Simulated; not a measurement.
Basis-set extrapolation for C$_{2}$H$_{5}$NSSi (`[SiH3]N=C=CS`) (PBE0-D4/def2-TZVP geometry, frozen core). Multiplicity 1, RHF reference.

```tsv
	def2-TZVPP	def2-QZVPP
HF	-819.606769	-819.633077
MP2 correlation	-0.801010	-0.859099
CCSD(T) correlation	-0.886251	not run
```

Energies in hartree. Use E(X) = E(∞) + A·exp(−7.88·√X) for Hartree–Fock and E(X) = E(∞) + B·X^(−2.97) for correlation, with X = 3 and 4, and add CCSD(T) minus MP2 of the smaller set to the MP2 limit.

**Question.** What is the CCSD(T) energy at the basis-set limit?

**Answer.** HF limit: -819.633077 + (-0.026308) × 0.13774 = -819.63670. MP2 limit: -0.859099 + (-0.058089) × 0.74074 = -0.90213. Higher-order term: -0.886251 − (-0.801010) = -0.08524. Total: -820.62407 hartree, 344.1 kJ/mol below CCSD(T)/def2-TZVPP.

Wall times of runs on this molecule (10 atoms): PBE0-D4/def2-TZVPP single point, 3 s; PBE0-D4/def2-TZVP vibrational analysis, 2.2 min. They ran on 4 threads of Arm Neoverse V1. The hosts were shared, and the program was a development build.
